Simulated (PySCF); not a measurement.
Diatomic cations of Te with the halogens

HF with double-zeta basis sets in PySCF, for the lowest determinant that a PBE0 search found; no spin–orbit coupling. De refers to high-spin ground-configuration atoms (the charge goes to the atom of lower measured ionisation energy or higher electron affinity, which is not always the lowest computed limit). A positive dipole points towards Te; it is taken about the centre of mass and depends on that origin.

```
 M     basis  reference  charged atom  state (unpaired electrons)  Re (Å)  ωe (cm⁻¹)  De (eV)  μ (D)
Br  def2-SVP        UHF           Te+              triplet (π ↑↑)   2.412        301     0.69   2.98
 I  def2-SVP        UHF           Te+              triplet (π ↑↑)   2.615        225     0.61   3.00
At  def2-SVP        UHF           Te+              triplet (π ↑↑)   2.721        180      n/a   3.71
```

The shortest bond is that of TeBr⁺ (2.412 Å), the longest that of TeAt⁺ (2.721 Å).

Down a group the atoms grow and get heavier, so bonds lengthen and wavenumbers fall; this series shows no clear exception.

Spin–orbit coupling is left out, which matters for elements this heavy, above all for dissociation energies. For an ion De counts to the pair picked by the measured ionisation energies or electron affinities, which need not be the lowest pair at this level. Hartree–Fock leaves out correlation, which carries a large part of most bond energies and some tenths to 1 eV of ionisation energies. States were picked by a PBE0 search and need not be the measured ground states.
